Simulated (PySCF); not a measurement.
Predicted microwave data (PBE0/def2-SVPD in PySCF (dipole) on a GFN2-xTB geometry, gas phase) for one isomer of C6H14O:

| Item | Value |
| --- | --- |
| Rotational constants | A = 5031, B = 1236, C = 1175 MHz |
| Dipole components | \|μa\| = 0.55 D, \|μb\| = 0.61 D, \|μc\| = 0.69 D |
| Inertial defect | -79.34 u·Å² |
| κ | -0.97 |

Question: Which structure is it? (One computed conformer of each.)
A. `[CH3:1][CH:2]([CH3:3])[O:4][CH:5]([CH3:6])[CH3:7]` with C1–C2–O4–C5 -86°, C2–O4–C5–C6 153°
B. `[CH3:1][CH2:2][CH2:3][C@H:4]([CH3:5])[O:6][CH3:7]` with C1–C2–C3–C4 -179°, C2–C3–C4–C5 -173°, C3–C4–O6–C7 -161°
C. `[CH3:1][CH2:2][O:3][CH2:4][CH:5]([CH3:6])[CH3:7]` with C1–C2–O3–C4 -71°, C2–O3–C4–C5 -171°, O3–C4–C5–C6 -65°
D. `[CH3:1][CH2:2][C@@H:3]([CH3:4])[C@H:5]([CH3:6])[OH:7]` with C1–C2–C3–C4 78°, C2–C3–C5–C6 73°, C3–C5–O7–H 66°
E. `[CH3:1][O:2][CH2:3][CH2:4][CH:5]([CH3:6])[CH3:7]` with C1–O2–C3–C4 179°, O2–C3–C4–C5 -64°, C3–C4–C5–C6 -72°
F. `[CH3:1][CH2:2][O:3][C:4]([CH3:5])([CH3:6])[CH3:7]` with C1–C2–O3–C4 180° (tert-butyl ethyl ether)

Answer: E. It is COCCC(C)C, a near-prolate asymmetric top, point group C1. The candidates at the same level (rigid rotor, commonest isotopes):

```
              SMILES  A (MHz)  B (MHz)  C (MHz)  μa (D)  μb (D)  μc (D)  Δ (u·Å²)  point group                        rotor
           COCCC(C)C     5031     1236     1175    0.55    0.61    0.69    -79.34           C1  near-prolate asymmetric top
         CC(C)OC(C)C     4125     1543     1364    0.00    0.00    1.22    -79.61           C2               asymmetric top
           CCOCC(C)C     5336     1212     1140    0.39    0.93    0.47    -68.62           C1  near-prolate asymmetric top
       CCC[C@H](C)OC     4331     1381     1120    0.59    0.39    0.95    -31.54           C1               asymmetric top
CC[C@@H](C)[C@H](C)O     3427     1742     1479    1.01    1.27    0.50    -95.92           C1               asymmetric top
         CCOC(C)(C)C     4113     1561     1532    0.33    1.13    0.00   -116.79           Cs  near-prolate asymmetric top
```

`CC(C)OC(C)C` has B 25 % too high; `CC[C@@H](C)[C@H](C)O` has B 41 % too high; `CCOCC(C)C` has A 6 % too high; `CCC[C@H](C)OC` has A 14 % too low; `CCOC(C)(C)C` has C 30 % too high. No structure here is proved a minimum.

Run times: 6 timed runs behind this (TDDFT PBE0/def2-SVPD; inputs of 21 atoms) took 44 s to 1.7 min of wall time each (median 60 s), on one thread of various Arm Neoverse and Intel Xeon processors. The hosts were shared with other jobs, which can slow a run.
